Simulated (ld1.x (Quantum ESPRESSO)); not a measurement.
## Pseudopotential generation for curium (Cm): PAW, PBEsol, fully relativistic.

* Element: Cm
* Generator: ld1.x (Quantum ESPRESSO) 7.5
* Type: PAW
* Functional: PBEsol
* Relativity: fully relativistic
* Frozen core: [Xe] 4f14 5d10
* Valence charge: 18
* Reference configuration: 5f7 6s2 6p6 6d1 7s1.5 7p0 (charge +0.5)
* Partial waves: 6s (bound): rcut 1.85, rcutus 2.10 bohr; 7s (bound): rcut 1.85, rcutus 2.10 bohr; 6p (bound): rcut 2.15, rcutus 2.40 bohr; 7p (bound, empty): rcut 2.15, rcutus 2.40 bohr; 6d (bound): rcut 2.00, rcutus 2.45 bohr; 6d channel at 0.55 Ry: rcut 2.00, rcutus 2.45 bohr; 5f (bound): rcut 1.25, rcutus 1.45 bohr; 5f channel at 3.9 Ry: rcut 1.25, rcutus 1.45 bohr
* Local potential: all-electron potential smoothed inside 2.20 bohr (lloc = -1)
* Core correction: Bessel-smoothed model core inside 1.15 bohr
* Augmentation charge: PSQ, inside the norm-conserving radii

Open shells are filled in proportion to 2j + 1 (rel_dist='average').

All-electron outer shells of the reference configuration (PBEsol, scalar-relativistic, ld1.x):

```
shell  level (eV)  outermost node (bohr)  outermost maximum (bohr)
   5p     -250.46                   0.38                      0.65
   5d     -124.05                   0.40                      0.73
   6s      -59.19                   0.72                      1.23
   6p      -29.06                   0.82                      1.49
   5f       -9.88                   0.40                      0.91
   7s       -7.16                   1.60                      3.15
   6d       -4.83                   0.98                      2.22
   7p       -3.16                   2.04                      4.42
```

(1) Tests: 5f7 6s2 6p6 6d1 7s2 7p0; 5f7 6s2 6p6 6d1 7s1 7p0; 5f7 6s2 6p6 6d1 7s0 7p0; 5f7 6s2 6p6 6d1 7s1 7p1; 5f6 6s2 6p6 6d0 7s0 7p0; 5f7 6s2 6p6 6d1 7s0 7p1; 5f7 6s2 6p6 6d2 7s1 7p0. Which has the largest error in its energy relative to the reference configuration, and how large is it?

The ghost test of this file was not conclusive.

Answers

(1) 5f6 6s2 6p6 6d0 7s0 7p0, with +39 meV (all-electron minus pseudo) on +73.79 eV.

Time and hardware: the calculation behind this took 5.2 s (wall time) on one thread (processor not recorded).
